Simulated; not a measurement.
Two isomers of C4H7FSi: A = `CC1(F)C=C1[SiH3]`, B = `C=C1C[SiH]1CF`.

Computed with an electronic-structure code on PBE0-D4/def2-TZVP structures; ΔE is electronic, products minus reactants. CCSD(T)/CBS is the MP2 limit (def2-TZVPP, def2-QZVPP) plus CCSD(T) − MP2 in def2-TZVPP, frozen cores. Functionals use def2-TZVPP. One conformer a species, not always the lowest.

(1) Which is lower in electronic energy at CCSD(T)/CBS, and by how much? (An estimate is asked.)

(2) Give E(B) − E(A) in kcal/mol with CCSD(T)/def2-TZVPP, PBE0-D4, HF/def2-TZVPP, B2PLYP, PBE-D4, CCSD/def2-TZVPP, ωB97M-V. (Estimate.)

Largest T1 diagnostic: 0.012.

Answers

(1) Computed: A, by 0.1 kcal/mol. So small a gap doesn't settle the order.

(2) The calculation gave: CCSD(T)/def2-TZVPP 0.2, PBE0-D4 -0.5, HF/def2-TZVPP 4.3, B2PLYP 0.0, PBE-D4 -1.9, CCSD/def2-TZVPP 0.7, ωB97M-V 0.0. The order is the other way round with PBE0-D4, PBE-D4.

In def2-TZVPP, CCSD(T) changes the Hartree–Fock value by −4.1 kcal/mol (the triples alone add −0.5 kcal/mol) and MP2 changes it by −2.5 kcal/mol. From PBE to PBE0 (25 % exact exchange), in def2-TZVPP and without D4, E(B) − E(A) moves by +1.4 kcal/mol.

Wall-clock times of runs on species here (13 atoms): PBE-D4/def2-TZVPP single point (2 runs), 3 to 3.8 s each; CCSD(T)/def2-TZVPP single point (2 runs), 7.9 to 14 min each. They ran on 4 threads of Arm Neoverse V2 or Intel Xeon at 2.6 GHz. The hosts were shared, so the times are rough. The program was a development build.
